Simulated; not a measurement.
**Energy profile**

The step: C₃H₉Al ([CH3][Al]([CH3])[CH3]) + CH₄O ([CH3][OH]) → C₃H₉AlO ([CH3][O][Al]([CH3])[CH3]) + CH₄; bonds formed: C2–H5; dative contacts that become bonds: Al1–O6; bonds broken: Al1–C2, H5–O6 (atoms numbered as in the saddle structure below).

Al1  (-0.240, 0.479, -0.220)
C2  (1.792, 0.618, 0.445)
C3  (-0.504, 1.558, -1.824)
C4  (-1.479, 0.503, 1.297)
H5  (1.190, -0.617, -0.102)
O6  (0.341, -1.266, -0.614)
C7  (-0.037, -2.442, 0.071)
H8  (2.208, 0.145, 1.339)
H9  (2.596, 0.783, -0.276)
H10  (1.489, 1.621, 0.784)
H11  (-1.454, 1.316, -2.312)
H12  (0.289, 1.403, -2.562)
H13  (-0.533, 2.629, -1.595)
H14  (-2.458, 0.099, 1.020)
H15  (-1.654, 1.526, 1.648)
H16  (-1.121, -0.074, 2.155)
H17  (-1.076, -2.686, -0.163)
H18  (0.051, -2.324, 1.157)
H19  (0.598, -3.271, -0.248)
(Å)

Electronic energies by CCSD(T) at an estimated basis limit (MP2 extrapolated from triple and quadruple zeta, plus CCSD(T) − MP2 in triple zeta), on PBE0-D4/def2-TZVP structures; C$_{4}$H$_{13}$AlO, closed shell; no counterpoise correction. Program: an electronic-structure code. Basis: def2-TZVPP and def2-QZVPP. Cores are frozen in the correlated methods. Extrapolation: Hartree–Fock as exp(−7.88 √X), correlation as X^−2.97.

Problem. Give the profile in kcal/mol, counted from the separated reactants. (To be estimated.)

Solution. By the calculation:
```tsv
point	kcal/mol
separated: C$_{3}$H$_{9}$Al (linked as [CH3][Al]([CH3])[CH3]; Al1, C2, C3, C4, H8, H9, H10, H11, H12, H13, H14, H15, H16; singlet) + CH$_{4}$O (linked as [CH3][OH]; H5, O6, C7, H17, H18, H19; singlet)	0.00
start structure	-21.18
saddle	-3.35
end structure	-38.14
separated: C$_{3}$H$_{9}$AlO (linked as [CH3][O][Al]([CH3])[CH3]; Al1, C3, C4, O6, C7, H11, H12, H13, H14, H15, H16, H17, H18, H19; singlet) + CH$_{4}$ (C2, H5, H8, H9, H10; singlet)	-35.74
```
The saddle lies below the separated reactants: the barrier is submerged.

No T1 diagnostic of these runs exceeds 0.012.

The step is the kind of ligand exchange by which a precursor binds to a hydroxyl group, or is hydrolysed, in atomic layer deposition of oxides.

For scale, one of the runs: CCSD(T)/def2-TZVPP, 379 basis functions, launched by `dft run in.yaml --threads 4 --pin off --events-out ev --progress --plain --max-ram 46080MiB --backend cuda --devices 0, --max-vram 37GiB`. Time: 9.5 s of wall clock on 4 CPU threads of an AMD EPYC 7R13 and a share of one NVIDIA H100; the host was shared. Peak host memory: 0.9 GiB.
